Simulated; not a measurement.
```yaml
crystal:
  periodic: [false, false, false]
  atoms:
    - {symbol: Co, position_ang: [-0.101600, -0.000513, 0.111814]}
    - {symbol: Br, position_ang: [-1.755268, -0.007252, 1.951732]}
    - {symbol: C, position_ang: [-0.384455, 0.004454, -1.762742]}
    - {symbol: O, position_ang: [-0.568162, 0.007011, -2.881721]}
    - {symbol: C, position_ang: [1.791915, 0.001654, 0.202643]}
    - {symbol: O, position_ang: [2.923616, 0.002801, 0.274914]}
    - {symbol: C, position_ang: [-0.360067, 2.003090, 0.399941]}
    - {symbol: O, position_ang: [-0.599479, 3.075696, 0.665716]}
    - {symbol: C, position_ang: [-0.355119, -2.006110, 0.388815]}
    - {symbol: O, position_ang: [-0.591381, -3.080822, 0.648879]}
basis:
  gaussian: {orbitals: def2-TZVP, initial_orbitals: start.molden}
magnetization: {spin_polarized: true, initial_magnetization: 2}
hamiltonian: {xc: {name: wB97X-V}}
scf: {omitted_lower_state_checks: [starts]}
output: {orbitals: {seedname: orbitals}}
```

The file start.molden holds the orbitals of an earlier run on this structure, at another level or in another basis.

```sh
$ dft run in.yaml --threads 4 --pin off --events-out ev --progress --plain --max-ram 4787MiB
```

Task: Does this run fit into the memory that it is given?

Result: No. It has 341 basis functions, and the program plans for 7 GiB where 5 GiB are given.

The wB97X-V/def2-TZVP single point behind this (10 atoms in its input) lasted 4.4 s of wall time on 4 threads of Arm Neoverse V2. The host was shared, so the time is rough. The program was a development build.
